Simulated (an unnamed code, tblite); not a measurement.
Spin states of mer-MnCl3(THF)3 (C₁₂H₂₄Cl₃MnO₃), formally d⁴, each relaxed with PBE-D4/def2-SVP in the unnamed code. Electronic energies in the gas phase.

The xTB rows come from tblite. B3LYP takes the VWN-RPA correlation. Single mean-field runs in def2-TZVP are fitted with def2-universal-jkfit. HOMO above LUMO, or a gap near zero within one spin, warns that the state may not be the lowest or that an electron is smeared out. The name describes the quintet; other states may take another shape.

Triplet geometry:

```xyz
43

Mn   -0.234    0.424    0.322
Cl    1.429    0.616    1.885
Cl   -1.819   -0.089   -1.278
Cl   -1.260    2.328    0.909
O     0.724   -1.284   -0.315
C     1.075   -1.520   -1.706
C     2.018   -2.723   -1.676
C     1.601   -3.449   -0.388
C     1.325   -2.281    0.549
H     1.539   -0.596   -2.105
H     0.126   -1.703   -2.252
H     1.925   -3.350   -2.585
H     3.074   -2.391   -1.600
H     0.676   -4.041   -0.554
H     2.380   -4.131    0.005
H     0.607   -2.487    1.366
H     2.246   -1.852    0.999
O    -1.196   -0.757    1.717
C    -2.290   -1.659    1.409
C    -3.542   -0.861    1.771
C    -3.070    0.056    2.932
C    -1.551   -0.169    3.002
H    -2.164   -2.561    2.050
H    -2.207   -1.924    0.341
H    -3.839   -0.256    0.893
H    -4.388   -1.520    2.050
H    -3.284    1.116    2.702
H    -3.552   -0.199    3.897
H    -0.943    0.743    3.118
H    -1.267   -0.907    3.784
O     0.878    1.545   -1.053
C     1.893    2.466   -0.532
C     2.135    3.453   -1.664
C     0.722    3.602   -2.240
C     0.202    2.172   -2.200
H     2.763    1.855   -0.228
H     1.475    2.957    0.372
H     2.566    4.404   -1.295
H     2.829    3.030   -2.421
H     0.104    4.241   -1.575
H     0.695    4.029   -3.262
H    -0.887    2.082   -2.044
H     0.484    1.588   -3.103
```

Quintet geometry:

```
atom    x (Å)    y (Å)    z (Å)
 Mn1  -0.4921   0.2473  -0.1494
 Cl2  -1.9216  -1.3999   0.4911
 Cl3   1.1158   1.7186  -0.8422
 Cl4  -2.1406   1.7239  -0.4382
  O5   1.0471  -1.0872   0.1992
  C6   2.2555  -0.7514   0.9424
  C7   2.9560  -2.0909   1.1639
  C8   2.4801  -2.9218  -0.0372
  C9   1.0222  -2.4982  -0.1521
 H10   1.9466  -0.2339   1.8716
 H11   2.8379  -0.0431   0.3182
 H12   4.0567  -1.9806   1.2160
 H13   2.6163  -2.5593   2.1112
 H14   3.0404  -2.6404  -0.9534
 H15   2.5901  -4.0136   0.1117
 H16   0.5805  -2.5741  -1.1628
 H17   0.3582  -3.0264   0.5646
 O18  -0.5657  -0.7327  -2.2848
 C19   0.2856  -0.2529  -3.3441
 C20  -0.5254   0.8649  -4.0061
 C21  -1.9971   0.4163  -3.7977
 C22  -1.8845  -0.8124  -2.8747
 H23   0.4837  -1.0958  -4.0479
 H24   1.2313   0.0834  -2.8809
 H25  -0.3299   1.8133  -3.4688
 H26  -0.2558   1.0032  -5.0715
 H27  -2.5800   1.2152  -3.3023
 H28  -2.5017   0.1553  -4.7489
 H29  -2.6109  -0.8423  -2.0426
 H30  -1.9483  -1.7652  -3.4485
 O31  -0.2138   0.9812   2.0552
 C32  -1.2054   0.5438   3.0297
 C33  -1.3196   1.6840   4.0376
 C34  -1.0549   2.9057   3.1476
 C35   0.0663   2.3979   2.2495
 H36  -0.8649  -0.4201   3.4589
 H37  -2.1613   0.3647   2.4954
 H38  -2.3096   1.7030   4.5348
 H39  -0.5418   1.5999   4.8267
 H40  -1.9482   3.1350   2.5301
 H41  -0.7721   3.8167   3.7107
 H42   0.1099   2.8769   1.2535
 H43   1.0652   2.4917   2.7345
```

Run but left out: HF/STO-3G, HF/def2-SVP, r2SCAN-D4/def2-TZVP, PBE0-D4/def2-TZVP, HSE06-D4/def2-TZVP, RPA@PBE/def2-SVP, MP2/def2-SVP (triplet: ⟨S²⟩ 2.30 to 2.85, where a pure state has 2.00).

The singlet was relaxed too but is left out (at the level of its geometry, an occupied level 0.41 eV above an empty one); at PBE0-D4/def2-TZVP it lies 2.93 eV above the lowest shown.

```
                level  quintet − triplet (kcal/mol)  lowest of these                                  remarks
LDA (SPW92)/def2-TZVP                         -14.8          quintet  gap within one spin near zero (triplet)
     PBE-D4/def2-TZVP                         -21.6          quintet  spin-contaminated (⟨S²⟩ 2.22) (triplet)
   B3LYP-D4/def2-TZVP                         -25.7          quintet  spin-contaminated (⟨S²⟩ 2.23) (triplet)
```

Question: Estimate the rows for GFN1-xTB, GFN2-xTB.

Answer: 
| level | quintet − triplet (kcal/mol) | lowest of these |
| --- | --- | --- |
| GFN1-xTB | 19.6 | triplet |
| GFN2-xTB | 19.1 | triplet |

The xTB methods have no term that favours high spin, so they put low spin too low.

Question: How do the metal–ligand distances follow the spin state?

Answer: 
```
  state  donor atoms  mean metal–ligand distance (Å)  range (Å)  Mulliken spin on the metal (PBE0)
triplet            6                           2.177  2.06–2.31                               2.10
quintet            6                           2.258  2.07–2.35                               4.13
```

⟨S²⟩ at PBE0-D4/def2-TZVP: triplet 2.45 (pure 2.00), quintet 6.11 (pure 6.00).

Cost: timed runs behind this (inputs of 43 atoms) took, on AMD EPYC 7R13 plus one NVIDIA H100 GPU, for example: PBE-D4/def2-TZVP single point in the unnamed code (2 runs), 7.5 to 13 s each on one NVIDIA H100 GPU, with 2 threads; B3LYP-D4/def2-TZVP single point in the unnamed code (2 runs), 8.5 to 25 s each on one NVIDIA H100 GPU, with 2 threads; PBE-D4/def2-SVP relaxation in the unnamed code (2 runs), 58 to 68 s each on one NVIDIA H100 GPU, with 2 threads. The times give a sense of scale, and aren't a controlled comparison. The hosts and some GPUs were shared with other jobs. The unnamed code was a development build.
